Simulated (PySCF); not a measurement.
Isomers C6H12N2:

A. `N[C@@H]1[C@H]2CC[C@@H](N)[C@@H]12`
B. SMILES N(=C/C)/N(C)C1CC1
C. `NN=C1CCCCC1`

Spectrum 1. 13C{1H} NMR (computed): δ 125.0 (CH), 49.6 (CH3), 35.4 (CH), 18.3 (CH3), 13.2 (CH2).

Spectrum 2. 13C{1H} NMR (computed): δ 144.6 (C), 41.9 (CH2), 32.4 (CH2), 31.1 (CH2), 30.8 (CH2), 25.4 (CH2).

Spectrum 3. 13C{1H} NMR (computed): δ 58.2 (CH), 39.6 (CH), 36.1 (CH2), 36.0 (CH), 32.0 (CH2), 29.9 (CH).

Theory: GIAO PBE0/pcSseg-1 shieldings, GFN2-xTB structure, in PySCF 2.14 (no solvent, non-relativistic, one averaged value for each set of equivalent atoms, one computed conformer).

Chemical shifts δ = σref − σ; 13C vs TMS, all at this level. Shifts are as computed. Against solution values, carbons near 30 ppm lie about +3 ppm off and those near 130 ppm about +5 ppm. Of 1211 compounds with measured shifts, 218 miss one by over three times the rms of a fit or turn the order of signals round; such compounds aren't used in these exercises.

Problem. Which spectrum belongs to which compound?

Solution. 1–B, 2–C, 3–A.

- Spectrum 1 (B): 5 13C signals; δC 49.6 is a methyl carbon bonded to N; δC 35.4 is a three-membered-ring carbon.
- Spectrum 2 (C): 6 13C signals; δC 41.9 is an sp3 CH2 in a ring; δC 32.4 is an sp3 CH2 in a ring.
- Spectrum 3 (A): 6 13C signals; δC 58.2 is an sp3 CH bonded to N; δC 39.6 is a three-membered-ring carbon.

Time and hardware: 3 timed runs behind this (PBE0/pcSseg-1 NMR shielding; inputs of 20 atoms) took 25 to 70 s of wall time each, on one thread of Arm Neoverse N1 or Arm Neoverse V1 (where recorded). Some hosts were shared with other jobs, which can slow a run.
